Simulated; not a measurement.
Values are calculated unless marked as measured or tabulated.
All-electron atom: Hs3+ in [Rn] 5f14 6d4 7d1 (not the ground configuration). Level of theory: Dirac Kohn-Sham, LDA (Slater exchange, Perdew-Wang correlation), spin-unpolarised, spherical densities, point nucleus; open shells fill j = l - 1/2 first (a radial shooting solver on a logarithmic mesh with Libxc functionals).

Normalised radial functions P(r) = r R(r) (large component), r in bohr:

```
   r/bohr * 5f7/2, o 6d5/2, + 7d3/2 (the largest magnitude, 1.22, reaches the edge; | marks zero, & curves that meet)
0.0004642                             &
0.0005447                             &
0.0006444                             &
0.0007562                             &
0.0008874                             &
  0.00105                             &
 0.001232                             &
 0.001457                             &
  0.00171                             &
 0.002007                             &
 0.002374                             &
 0.002786                             &
 0.003269                             &
 0.003867                             &
 0.004538                             &
 0.005326                             &
   0.0063                             &
 0.007393                             &
 0.008746                             &
  0.01026                             &
  0.01204                             &
  0.01425                             &
  0.01672                             &o
  0.01962                             &o
  0.02321                             *&
  0.02724                             *&
  0.03196                             *+o
  0.03781                             |& o
  0.04437                             |*+o
  0.05249                             | & o
  0.06159                             | +*o
  0.07228                             | + &
   0.0855                             | + o *
   0.1003                             |+ o     *
   0.1177                             +o         *
   0.1393                            &|            *
   0.1635                         o + |              *
   0.1934                       o  +  |              *
   0.2269                       o   + |            *
   0.2663                         o + |       *
    0.315                            o+*
   0.3696                      *      | +o
   0.4338              *              |  +   o
   0.5131       *                     |   +    o
   0.6022   *                         |  +    o
   0.7067  *                          |+  o
   0.8359    *                     o+ |
    0.981        *           o   +    |
     1.16             *o       +      |
    1.362           o      *   +      |
    1.598          o           * +    |
     1.89            o            * + |
    2.218               o           * | +
    2.603                  o         *|     +
     3.08                      o      *         +
    3.614                         o   *           +
    4.241                           o *            +
    5.017                            o*          +
    5.887                             &       +
    6.964                             &   +
    8.173                             & +
    9.591                             &+
    11.35                             &
    13.31                             &
```

5f7/2: eigenvalue -75.251 eV, 1 radial node at r = 0.324 bohr, <r> = 0.812 bohr, 90 % of the charge inside 1.24 bohr. 6d5/2 (empty): eigenvalue -36.165 eV, 3 radial nodes at r = 0.127, 0.326, 0.782 bohr, <r> = 1.83 bohr, 90 % of the charge inside 2.69 bohr. 7d3/2: eigenvalue -14.782 eV, 4 radial nodes at r = 0.121, 0.312, 0.735, 2.07 bohr, <r> = 4.26 bohr, 90 % of the charge inside 6.02 bohr.

The calculation behind this took 0.28 s of wall time on one thread (processor not recorded).
